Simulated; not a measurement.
Start from `B[S][GaH][Cl]` and change one atom or group to get `C[S][GaH][Cl]`.

PBE0-D4/def2-TZVP geometries, multiplicity 1. Each molecule was computed in one conformer, which needn't be the lowest.

Scalar relativity is left out up to krypton.

| property | `B[S][GaH][Cl]` |
| --- | --- |
| LUMO energy (ωB97M-V/def2-TZVPP) / eV | -0.12 |
| HOMO energy (ωB97M-V/def2-TZVPP) / eV | -10.53 |
| HOMO–LUMO gap (PBE/def2-TZVPP) / eV | 4.37 |
| size of the dipole moment (ωB97M-V/def2-TZVPP) / D | 1.52 |
| LUMO energy (PBE/def2-TZVPP) / eV | -2.84 |
| size of the dipole moment (PBE/def2-TZVPP) / D | 1.30 |

(1) What does the change do to each property? (Best estimate.)

## Answers

(1) Computed: 
```csv
property,`C[S][GaH][Cl]`,shift
LUMO energy (ωB97M-V/def2-TZVPP) / eV,0.42,0.54
HOMO energy (ωB97M-V/def2-TZVPP) / eV,-9.56,0.97
HOMO–LUMO gap (PBE/def2-TZVPP) / eV,4.20,-0.17
size of the dipole moment (ωB97M-V/def2-TZVPP) / D,0.82,-0.70
LUMO energy (PBE/def2-TZVPP) / eV,-2.04,0.80
size of the dipole moment (PBE/def2-TZVPP) / D,0.97,-0.33
```

With PBE0 the HOMO rises by 1.02 eV and the LUMO rises by 0.66 eV, so the gap narrows by about 0.36 eV. PBE moves the HOMO by 0.96 eV and ωB97M-V by 0.97 eV. Dipoles are sizes alone; their direction can turn.

Positive LUMOs are unbound, so they and the gaps depend on the basis.

Wall times of runs on species here (7 to 8 atoms): PBE0-D4/def2-TZVPP single point (2 runs), 3.2 to 5.5 s each; B97M-V/def2-TZVPP single point (2 runs), 9.5 to 16 s each; PBE0-D4/def2-TZVP relaxation (2 runs), 28 to 44 s each; PBE0-D4/def2-TZVP vibrational analysis (2 runs), 2.1 to 2.7 min each. They ran on 2 to 4 threads of Arm Neoverse V1 (where recorded). Some hosts were shared, and the program was a development build.
